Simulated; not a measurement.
Calculated with an electronic-structure code (gas phase, PBE0-D4/def2-TZVP geometries, no zero-point term in ΔE). CCSD(T)/CBS adds triple-zeta CCSD(T) − MP2 to the extrapolated MP2 energy (def2 sets, frozen cores). This one scheme is used for every species. DFT in def2-TZVPP. B3LYP here is the variant with VWN-RPA as its local correlation; programs differ in this. def2 core potentials past Kr. For Sn outer-core shells are correlated without core-valence functions, which leaves a few kJ/mol of doubt a bond.

`[CH3][Sn]([CH3])([CH3])[Cl]` + HCl → `[CH3][Sn]([CH3])([Cl])[Cl]` + CH₄  (ligand exchange at the Sn–C bond)

```tsv
level	ΔE (kJ/mol)	difference from CCSD(T)/CBS
LDA (SPW92)	-114.6	3.2
revPBE-D4	-121.1	-3.3
B3LYP-D4	-127.0	-9.2
r2SCAN0-D4	-126.9	-9.1
CAM-B3LYP-D4	-124.3	-6.5
ωB97M-V	-121.5	-3.7
PBE-QIDH	-121.0	-3.2
revPBE	-123.4	-5.6
BLYP	-127.6	-9.8
r2SCANh	-127.9	-10.1
r2SCAN0	-127.3	-9.5
RPA@PBE/def2-TZVPP	-108.2	9.6
HF/def2-TZVPP	-137.4	-19.6
CCSD/def2-TZVPP	-113.9	3.9
HF/CBS(def2)	-138.4	-20.6
CCSD/CBS(def2)	-118.8	-1.0
CCSD(T)/CBS	-117.8	0
```

**Question.** What do rigid-rotor, harmonic-oscillator terms from PBE0-D4/def2-TZVP frequencies (298.15 K, 1 bar) make of the CCSD(T)/CBS value? (Estimate.)

**Answer.** The program gave: ΔZPE = +8.9 kJ/mol, ΔH = -109.7 kJ/mol, ΔS = -8 J/(mol·K), ΔG = -107.5 kJ/mol.

Largest T1 diagnostic among the species: 0.010.

In def2-TZVPP, CCSD(T) changes the Hartree–Fock value by +24.5 kJ/mol (the triples alone add +1.0 kJ/mol) and MP2 changes it by +22.0 kJ/mol. Leaving LDA and LC-ωPBE aside and taking each functional with its dispersion term where it has one, the values, not all of them listed here, spread over 12.7 kJ/mol, from B97M-V to PBE-QIDH. LDA lies +7.4 kJ/mol from PBE without D4. At CCSD(T), def2-SVP lies −5.7 kJ/mol from the extrapolated value and def2-TZVPP +4.9 kJ/mol.

CCSD(T)/CBS has its own doubt, a few kJ/mol and more with outer-core shells, so smaller differences from it don't rank the levels.

Wall times of runs on species here (2 to 14 atoms): PBE0-D4/def2-TZVPP single point (4 runs), 0.2 to 14 s each on 2 threads, plus one NVIDIA H100 GPU for 2 of the runs; PBE0-D4/def2-TZVP vibrational analysis (4 runs), 1.5 s to 2.7 min each on 2 threads, plus one NVIDIA H100 GPU for 2 of the runs. The processor was AMD EPYC 7R13 (where recorded). Some hosts and some GPUs were shared, and the program was a development build.
